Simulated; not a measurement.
# Cost against result

Saddle point of CH7NOSi, singlet (CH₇NOSi ([CH3][SiH]([NH2])[OH]) → CH₄OSi ([CH3][SiH][O]) + NH₃ (still joined by a long Si–N bond); bonds formed: N2–H4; bonds broken: O3–H4; bonds weakened to dative contacts: Si1–N2), PBE0-D4/def2-TZVP structure:

```xyz
11
angstrom
Si -0.4189 0.5690 -0.1466
N 1.4032 0.3543 -0.5381
O 0.0329 1.7737 0.7728
H 1.2318 1.2707 0.2278
H -1.0851 0.8413 -1.4529
C -1.0920 -1.0047 0.5757
H 1.7500 0.6116 -1.4537
H 1.9169 -0.4410 -0.1798
H -2.1158 -0.8370 0.9219
H -0.5037 -1.3292 1.4373
H -1.1193 -1.8089 -0.1644
```

Barriers are electronic and count from the start structure reached by relaxing down the imaginary mode.

Basis: as named in each row; cores frozen in the correlated methods. B3LYP uses VWN-RPA correlation. Extrapolation: Hartree–Fock as exp(−7.88 √X), correlation as X^−2.97.

Times are rough, for one single point on 4 threads of a shared host (Arm Neoverse V1).

The estimate by CCSD(T) at an estimated basis limit (MP2 extrapolated from triple and quadruple zeta, plus CCSD(T) − MP2 in triple zeta) is 175.0 kJ/mol.

| method | basis | time (s) | barrier (kJ/mol) | method less estimate |
| --- | --- | --- | --- | --- |
| HF | STO-3G | under 1 | 344.0 | 169.0 |
| PBE-D4 | STO-3G | under 1 | 149.2 | -25.8 |
| SPW92 | def2-SVP | under 1 | 123.3 | -51.7 |
| PBE-D4 | def2-SVP | under 1 | 136.0 | -39.0 |
| B3LYP-D4 | 6-31G | under 1 | 175.3 | 0.3 |
| PBE0-D4 | def2-SVP | under 1 | 158.8 | -16.1 |
| SPW92 | def2-TZVPP | 1 | 132.8 | -42.2 |
| PBE-D4 | def2-TZVPP | 2 | 144.2 | -30.8 |
| BLYP-D4 | def2-TZVPP | 2 | 154.3 | -20.6 |
| B3LYP-D4 | def2-TZVPP | 2 | 169.6 | -5.4 |
| BHLYP-D4 | def2-TZVPP | 2 | 191.7 | 16.7 |
| PBE0-D4 | def2-TZVPP | 2 | 164.1 | -10.9 |
| CAM-B3LYP-D4 | def2-TZVPP | 2 | 174.9 | -0.1 |
| CCSD(T) | def2-SVP | 3 | 171.9 | -3.1 |
| wB97M-V | def2-SVP | 3 | 166.7 | -8.3 |
| r2SCAN-D4 | def2-TZVPP | 3 | 159.9 | -15.1 |
| r2SCAN0-D4 | def2-TZVPP | 3 | 173.5 | -1.5 |
| B2PLYP | def2-TZVPP | 4 | 169.9 | -5.1 |
| PBE-QIDH | def2-TZVPP | 5 | 173.0 | -2.0 |
| RPA on PBE | def2-TZVPP | 5 | 169.8 | -5.2 |
| wB97X-V | def2-TZVPP | 6 | 174.6 | -0.4 |
| B97M-V | def2-TZVPP | 6 | 172.7 | -2.2 |
| wB97M-V | def2-TZVPP | 6 | 172.9 | -2.0 |
| MP2 | def2-QZVPP | 15 | 168.2 | -6.8 |
| CCSD(T) | def2-TZVPP | 77 | 173.7 | -1.2 |

All methods are single points on the PBE0-D4 structures.

The T1 diagnostic stays at or below 0.015.

Labels in which every atom is bracketed show which atoms are joined, not bond orders.
